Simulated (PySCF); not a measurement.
Predicted microwave data (PySCF 2.14.0, PBE0-D3(BJ)/def2-SVP geometry optimisation, gas phase) for one isomer of [C6H11F3N]+:

* Rotational constants: A = 2306, B = 886.1, C = 830.1 MHz
* Dipole components (about the centre of mass): |μa| = 9.38 D, |μb| = 1.05 D, |μc| = 0.84 D
* Inertial defect: -180.70 u·Å²
* κ: -0.92

**Question.** Which structure is it? (One computed conformer of each.)
A. `[F:1][C:2]([F:3])([F:4])[CH2:5][NH+:6]1[CH2:7][CH2:8][CH2:9][CH2:10]1` (charge +1) with C2–C5–N6–C7 -167°, C5–N6–C7–C8 -170°, N6–C7–C8–C9 34°, C7–C8–C9–C10 -14°, C8–C9–C10–N6 -11°
B. `[CH2:1]=[CH:2][CH2:3][C@H:4]([NH2+:5][CH3:6])[C:7]([F:8])([F:9])[F:10]` (charge +1) with C1–C2–C3–C4 107°, C2–C3–C4–N5 -55°, C3–C4–N5–C6 154°
C. `[CH3:1][NH2+:2][C@H:3]1[CH2:4][C@@H:5]([C:6]([F:7])([F:8])[F:9])[CH2:10]1` (charge +1) with C1–N2–C3–C4 75°, N2–C3–C4–C5 104°, C3–C4–C5–C6 -106°, C4–C5–C10–C3 -10°, N2–C3–C10–C5 -105°

**Answer.** C. It is C[NH2+][C@H]1C[C@@H](C(F)(F)F)C1, a near-prolate asymmetric top, point group C1. The candidates at the same level (rigid rotor, commonest isotopes):

```csv
SMILES,A (MHz),B (MHz),C (MHz),μa (D),μb (D),μc (D),Δ (u·Å²),point group,rotor
FC(F)(F)C[NH+]1CCCC1,2959,738.0,682.6,6.23,1.94,0.91,-115.15,C1,near-prolate asymmetric top
C[NH2+][C@H]1C[C@@H](C(F)(F)F)C1,2306,886.1,830.1,9.38,1.05,0.84,-180.70,C1,near-prolate asymmetric top
C=CC[C@H]([NH2+]C)C(F)(F)F,1843,930.8,731.7,4.92,4.68,0.04,-126.55,C1,asymmetric top
```

`C=CC[C@H]([NH2+]C)C(F)(F)F` has A 20 % too low; `FC(F)(F)C[NH+]1CCCC1` has A 28 % too high. No structure here is proved a minimum.

Time and hardware: 3 timed runs behind this (PBE0-D3(BJ)/def2-SVP geometry optimisation; inputs of 21 atoms) took 2.8 to 4.2 min of wall time each, on one thread of Intel Xeon Platinum 8488C (where recorded). Some hosts were shared with other jobs.
